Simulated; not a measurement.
Calculation: B3LYP-D3(BJ)/def2-TZVP run with an electronic-structure code. In this run the bonds changed from the drawn structure C1=[SiH]C=[SiH]1. No frequencies were computed at this level; a stability line speaks of the orbitals, not of the geometry.

Input:
```yaml
crystal:
  periodic: [false, false, false]
  atoms:
    - { symbol: C, position_ang: [-0.799856, -0.962684, -0.179929] }
    - { symbol: Si, position_ang: [-0.996824, 0.814573, -0.108493] }
    - { symbol: C, position_ang: [0.778679, 0.955354, -0.2826] }
    - { symbol: Si, position_ang: [0.983923, -0.819039, -0.173275] }
    - { symbol: H, position_ang: [-1.397393, -1.665107, -0.736901] }
    - { symbol: H, position_ang: [-1.419113, 1.234602, 1.245688] }
    - { symbol: H, position_ang: [1.321822, 1.638943, -0.913765] }
    - { symbol: H, position_ang: [1.528763, -1.196642, 1.149275] }
basis:
  gaussian: { orbitals: def2-tzvp }
hamiltonian:
  xc: b3lyp
  dispersion: d3bj
relax:
  max_steps: 150
```

Output:

```
Functional definition: B3LYP
1058 factors; their error is unknown
mean field evaluation 1: about -17867.8666 eV, gradient 9.4e1 eV
mean field evaluation 2: about -17785.5796 eV, gradient 1.7e2 eV
mean field evaluation 4: about -17890.5042 eV, gradient 6.4e0 eV
mean field evaluation 8: about -17890.5957 eV, gradient 2.7e-1 eV
mean field evaluation 16: about -17890.6418 eV, gradient 6.7e-4 eV
mean field evaluation 32: about -17890.6640 eV, gradient 2.1e-5 eV
mean field evaluation 64: about -17889.5107 eV, gradient 3.0e0 eV
mean field -17890.66402620 eV, -657.4697762353 hartree, gradient 2.2e-5 eV, S^2 0.000000; 9 other end points of the search recorded, 0 dependent functions left out
reference -17890.66428294 eV, -657.4697856704 hartree; 22, 22 occupied and 138, 138 virtual orbitals, 1058 factors
WARN: the results are in doubt because the forces break the atoms' symmetry
relax step   1: F+E_penalty+E_count = -17891.05840141 eV  Δ(F+E_penalty+E_count) = +0.000e0 eV  max|allowed force component| = 2.739e0 eV/Å  Δτ_max = 0.0000 Å  (241 SCF iters, accepted)
these checks for a lower state are left out or cut short: starts, cluster_reference, orbital_swaps, neighbouring_geometries, increment
1058 factors; their error is unknown
mean field -17891.89457738 eV, -657.5149981569 hartree, gradient 1.4e-5 eV, S^2 0.000000; 0 other end points of the search recorded, 0 dependent functions left out
reference -17891.89483440 eV, -657.5150076024 hartree; 22, 22 occupied and 138, 138 virtual orbitals, 1058 factors
relax step   2: F+E_penalty+E_count = -17892.28045544 eV  Δ(F+E_penalty+E_count) = -1.222e0 eV  max|allowed force component| = 8.625e-1 eV/Å  Δτ_max = 0.1945 Å  (46 SCF iters, accepted)
these checks for a lower state are left out or cut short: starts, cluster_reference, orbital_swaps, neighbouring_geometries, increment
1058 factors; their error is unknown
mean field evaluation 96: about -17892.4356 eV, gradient 2.4e-3 eV
mean field -17892.43557979 eV, -657.5348796287 hartree, gradient 1.7e-5 eV, S^2 0.000000; 0 other end points of the search recorded, 0 dependent functions left out
reference -17892.43583928 eV, -657.5348891650 hartree; 22, 22 occupied and 138, 138 virtual orbitals, 1058 factors
relax step   3: F+E_penalty+E_count = -17892.81781953 eV  Δ(F+E_penalty+E_count) = -5.374e-1 eV  max|allowed force component| = 8.076e-1 eV/Å  Δτ_max = 0.2000 Å  (41 SCF iters, accepted)
these checks for a lower state are left out or cut short: starts, cluster_reference, orbital_swaps, neighbouring_geometries, increment
1058 factors; their error is unknown
mean field -17892.84502725 eV, -657.5499265454 hartree, gradient 1.3e-5 eV, S^2 0.000000; 0 other end points of the search recorded, 0 dependent functions left out
reference -17892.84528364 eV, -657.5499359676 hartree; 22, 22 occupied and 138, 138 virtual orbitals, 1058 factors
relax step   4: F+E_penalty+E_count = -17893.22452315 eV  Δ(F+E_penalty+E_count) = -4.067e-1 eV  max|allowed force component| = 6.486e-1 eV/Å  Δτ_max = 0.1935 Å  (38 SCF iters, accepted)
these checks for a lower state are left out or cut short: starts, cluster_reference, orbital_swaps, neighbouring_geometries, increment
1058 factors; their error is unknown
mean field -17893.04168275 eV, -657.5571535019 hartree, gradient 1.6e-5 eV, S^2 0.000000; 0 other end points of the search recorded, 0 dependent functions left out
reference -17893.04193588 eV, -657.5571628041 hartree; 22, 22 occupied and 138, 138 virtual orbitals, 1058 factors
relax step   5: F+E_penalty+E_count = -17893.42051282 eV  Δ(F+E_penalty+E_count) = -1.960e-1 eV  max|allowed force component| = 4.222e-1 eV/Å  Δτ_max = 0.1949 Å  (31 SCF iters, accepted)
these checks for a lower state are left out or cut short: starts, cluster_reference, orbital_swaps, neighbouring_geometries, increment
1058 factors; their error is unknown
mean field -17893.14560780 eV, -657.5609726770 hartree, gradient 8.9e-6 eV, S^2 0.000000; 0 other end points of the search recorded, 0 dependent functions left out
reference -17893.14586547 eV, -657.5609821462 hartree; 22, 22 occupied and 138, 138 virtual orbitals, 1058 factors
relax step   6: F+E_penalty+E_count = -17893.52291059 eV  Δ(F+E_penalty+E_count) = -1.024e-1 eV  max|allowed force component| = 3.286e-1 eV/Å  Δτ_max = 0.1931 Å  (32 SCF iters, accepted)
these checks for a lower state are left out or cut short: starts, cluster_reference, orbital_swaps, neighbouring_geometries, increment
1058 factors; their error is unknown
mean field -17893.22763827 eV, -657.5639872409 hartree, gradient 1.6e-5 eV, S^2 0.000000; 0 other end points of the search recorded, 0 dependent functions left out
reference -17893.22789461 eV, -657.5639966616 hartree; 22, 22 occupied and 138, 138 virtual orbitals, 1058 factors
relax step   7: F+E_penalty+E_count = -17893.60414444 eV  Δ(F+E_penalty+E_count) = -8.123e-2 eV  max|allowed force component| = 1.221e-1 eV/Å  Δτ_max = 0.2000 Å  (32 SCF iters, accepted)
these checks for a lower state are left out or cut short: starts, cluster_reference, orbital_swaps, neighbouring_geometries, increment
1058 factors; their error is unknown
mean field evaluation 128: about -17893.0373 eV, gradient 7.4e0 eV
mean field -17893.26045500 eV, -657.5651932337 hartree, gradient 1.3e-5 eV, S^2 0.000000; 0 other end points of the search recorded, 0 dependent functions left out
reference -17893.26070886 eV, -657.5652025628 hartree; 22, 22 occupied and 138, 138 virtual orbitals, 1058 factors
relax step   8: F+E_penalty+E_count = -17893.63649965 eV  Δ(F+E_penalty+E_count) = -3.236e-2 eV  max|allowed force component| = 1.353e-1 eV/Å  Δτ_max = 0.2000 Å  (32 SCF iters, accepted)
these checks for a lower state are left out or cut short: starts, cluster_reference, orbital_swaps, neighbouring_geometries, increment
1058 factors; their error is unknown
mean field -17893.26790626 eV, -657.5654670624 hartree, gradient 1.4e-5 eV, S^2 0.000000; 0 other end points of the search recorded, 0 dependent functions left out
reference -17893.26815921 eV, -657.5654763582 hartree; 22, 22 occupied and 138, 138 virtual orbitals, 1058 factors
relax step   9: F+E_penalty+E_count = -17893.64377854 eV  Δ(F+E_penalty+E_count) = -7.279e-3 eV  max|allowed force component| = 3.891e-2 eV/Å  Δτ_max = 0.1038 Å  (33 SCF iters, accepted)
these checks for a lower state are left out or cut short: starts, cluster_reference, orbital_swaps, neighbouring_geometries, increment
1058 factors; their error is unknown
mean field -17893.27003387 eV, -657.5655452508 hartree, gradient 1.0e-5 eV, S^2 0.000000; 0 other end points of the search recorded, 0 dependent functions left out
reference -17893.27028617 eV, -657.5655545224 hartree; 22, 22 occupied and 138, 138 virtual orbitals, 1058 factors
relax step  10: F+E_penalty+E_count = -17893.64579851 eV  Δ(F+E_penalty+E_count) = -2.020e-3 eV  max|allowed force component| = 1.017e-2 eV/Å  Δτ_max = 0.0578 Å  (33 SCF iters, accepted)
these checks for a lower state are left out or cut short: starts, cluster_reference, orbital_swaps, neighbouring_geometries, increment
1058 factors; their error is unknown
mean field -17893.27022497 eV, -657.5655522735 hartree, gradient 9.8e-6 eV, S^2 0.000000; 0 other end points of the search recorded, 0 dependent functions left out
reference -17893.27047719 eV, -657.5655615425 hartree; 22, 22 occupied and 138, 138 virtual orbitals, 1058 factors
relax step  11: F+E_penalty+E_count = -17893.64585736 eV  Δ(F+E_penalty+E_count) = -5.885e-5 eV  max|allowed force component| = 3.356e-2 eV/Å  Δτ_max = 0.0553 Å  (32 SCF iters, accepted)
these checks for a lower state are left out or cut short: starts, cluster_reference, orbital_swaps, neighbouring_geometries, increment
1058 factors; their error is unknown
mean field evaluation 160: about -17893.2703 eV, gradient 2.3e-3 eV
mean field -17893.27026708 eV, -657.5655538210 hartree, gradient 9.5e-6 eV, S^2 0.000000; 0 other end points of the search recorded, 0 dependent functions left out
reference -17893.27051930 eV, -657.5655630897 hartree; 22, 22 occupied and 138, 138 virtual orbitals, 1058 factors
relax step  12: F+E_penalty+E_count = -17893.64598327 eV  Δ(F+E_penalty+E_count) = -1.259e-4 eV  max|allowed force component| = 2.822e-2 eV/Å  Δτ_max = 0.0090 Å  (33 SCF iters, accepted)
these checks for a lower state are left out or cut short: starts, cluster_reference, orbital_swaps, neighbouring_geometries, increment
1058 factors; their error is unknown
mean field -17893.27042253 eV, -657.5655595335 hartree, gradient 9.4e-6 eV, S^2 0.000000; 0 other end points of the search recorded, 0 dependent functions left out
reference -17893.27067470 eV, -657.5655688009 hartree; 22, 22 occupied and 138, 138 virtual orbitals, 1058 factors
relax step  13: F+E_penalty+E_count = -17893.64615510 eV  Δ(F+E_penalty+E_count) = -1.718e-4 eV  max|allowed force component| = 5.947e-4 eV/Å  Δτ_max = 0.0049 Å  (34 SCF iters, accepted)
1058 factors; their error is unknown
mean field -17893.27042253 eV, -657.5655595335 hartree, gradient 2.9e-5 eV, S^2 0.000000; 1 other end points of the search recorded, 0 dependent functions left out
reference -17893.27067470 eV, -657.5655688009 hartree; 22, 22 occupied and 138, 138 virtual orbitals, 1058 factors
Total energy: -17893.64640727 eV, -657.5793767181 hartree
Atom 0 at    -0.847951    -1.030067     0.056624 Å, force     0.000101    -0.000136    -0.000116 eV/Å
Atom 1 at    -0.899474     0.742070     0.029734 Å, force     0.000508    -0.000426     0.000281 eV/Å
Atom 2 at     0.848086     1.030114    -0.053680 Å, force    -0.000105     0.000140    -0.000111 eV/Å
Atom 3 at     0.899504    -0.742060    -0.029098 Å, force    -0.000488     0.000426     0.000313 eV/Å
Atom 4 at    -1.528995    -1.857383     0.100430 Å, force     0.000304     0.000528    -0.000595 eV/Å
Atom 5 at    -2.043999     1.686125     0.064065 Å, force     0.000271    -0.000186     0.000379 eV/Å
Atom 6 at     1.529085     1.857415    -0.098458 Å, force    -0.000357    -0.000547    -0.000547 eV/Å
Atom 7 at     2.043745    -1.686213    -0.069617 Å, force    -0.000233     0.000200     0.000396 eV/Å
Dipole moment:    -0.000033    -0.000011    -0.000721 e Å
```

Cost: around 80 core-seconds (rough).
